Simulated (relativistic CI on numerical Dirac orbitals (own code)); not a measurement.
**What each ingredient does to the levels of Mc³⁹⁺**

Base calculation: Dirac-Coulomb-Breit CI, orbitals from a KLI potential per configuration, QED by a radiative potential, unscaled Slater integrals.

Configurations in the expansion (outside the closed core [Kr] 4d10 4f14): 5s2 5p6 5d8, 5s2 5p6 5d7 5f, 5s2 5p5 5d9, 5s2 5p6 5d7 5g, 5s2 5p6 5d7 6s, 5s2 5p5 5d8 5f, 5s 5p6 5d9, 5s2 5p6 5d6 5f 6s, 5s2 5p6 5d7 6p, 5s2 5p5 5d8 5g, 5s 5p6 5d8 5f, 5s2 5p6 5d6 6s 6p, 5s2 5p6 5d7 6d, 5s2 5p5 5d8 6s, 5s2 5p6 5d6 5g 6p, 5s2 5p6 5d6 6s2, 5s2 5p6 5d5 5f 6s2, 5s2 5p6 5d5 5g 6s2, 5s2 5p5 5d6 5f 6s2, 5p6 5d10, 5p5 5d10 5f, 5p6 5d9 6s, 5p5 5d10 6s, 5p5 5d9 5f 6s. Double excitations out of closed p, d and f shells are left out; levels of such configurations are missing from the list, as are those of other unlisted configurations, and high levels can miss mixing partners. These lack a partner that the ground configuration has and come out too high: 5s2 5p5 5d8 5g.

Variants: (1) Breit term removed; (2) non-relativistic limit. Shifts of the energy above 5s2 5p6 5d8 3F_4, in cm⁻¹, for the lowest level and the first level of each name with at least 55 % of one term (blank where a level changes its place among those of its configuration and J or its character, or is not in the variant):

| Level | Base | Δ(1) | Δ(2) |
| --- | --- | --- | --- |
| 5s2 5p6 5d8 3F_4 | 0 | 0 | 0 |
| 5s2 5p6 5d8 3F_3 | 354094 | +4983 | -354094 |
| 5s2 5p6 5d8 3P_1 | 390788 | +4655 | -354250 |
| 5s2 5p6 5d8 1G_4 | 394692 | +5312 | -345139 |
| 5s2 5p6 5d8 3F_2 | 729653 | +10052 |  |
| 5s2 5p6 5d7 5f 3D°_1 | 1768369 | +3429 |  |
| 5s2 5p6 5d7 5f 3P°_0 | 1800833 | +2780 |  |
| 5s2 5p5 5d9 3F°_4 | 1801957 | +8015 | -443873 |
| 5s2 5p6 5d7 5f 5D°_0 | 2097462 | +8690 |  |

At this charge energies of transitions that change n are usually good to better than 1 %, and those within a shell (Δn = 0) to a few per cent. Terms inside the open d or f shell come out 10 to 20 % too wide with unscaled integrals.

Ionisation energy from the two ground configurations alone: base 1450.31 eV; Breit term removed 1451.19 eV.

LS names give the leading component of a level, which can be under half, so a name can repeat, a term be missing and a line seem to break the LS rules.

Run times: 3 timed runs behind this took 7.6 to 10 s of wall time each, on one thread of AMD EPYC 7R43 (Zen 3). The hosts were shared, so the times are rough.
